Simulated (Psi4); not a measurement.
sodium chloride (ClNa), singlet, geometry from GFN2-xTB (such geometries of metal compounds can be far from the true shape).

Here is a job for Psi4.
```
memory 2 GB

molecule {
0 1
Na   -0.00000000   -0.00000000   -1.36328114
Cl    0.00000000    0.00000000    0.88212309
}

set {
  basis def2-svp
}

energy('pbe')
print_variables()
```

Task: What is the computed number of basis functions (PBE/def2-SVP in Psi4)?

Result: 33

Task: Estimate the dipole moment that PBE/def2-SVP returns for this input.

Result: 7.43 D

Task: What is the computed nuclear repulsion energy (PBE/def2-SVP)?

Result: 44.0705 Eh
